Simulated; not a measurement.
The numbers below are computed, except where a source is named.
Ne X, 1 electrons, occupied as 1s0.75 2p0.25 (fractional occupations, a model configuration). Code: a radial shooting solver on a logarithmic mesh with Libxc functionals. Model: non-relativistic Kohn-Sham, TPSS, spin-polarised, spherical densities, point nucleus; open shells are filled with parallel spins first; meta-GGA in the generalised Kohn-Sham scheme.

Normalised radial functions P(r) = r R(r), r in bohr:

r,2p up
0.0131,0.0098
0.01626,0.0149
0.02018,0.0226
0.02504,0.0339
0.03083,0.0500
0.03827,0.0742
0.0475,0.1091
0.05895,0.1588
0.07316,0.2279
0.09007,0.3176
0.1118,0.4393
0.1387,0.5920
0.1722,0.7725
0.212,0.9618
0.2631,1.1521
0.3266,1.3015
0.4053,1.3672
0.499,1.3171
0.6193,1.1363
0.7686,0.8554
0.954,0.5436
1.175,0.2875
1.458,0.1144
1.809,0.0329
2.245,0.0063
2.765,0.0008
3.431,0.0001
4.258,0.0000

2p up: eigenvalue -303.37 eV, 0 radial nodes, <r> = 0.519 bohr, 90 % of the charge inside 0.833 bohr.

Empty levels of this run are not shown, since the potential may be unsettled where no density lies.

The run behind this took 0.05 s of wall time on one thread (processor not recorded).
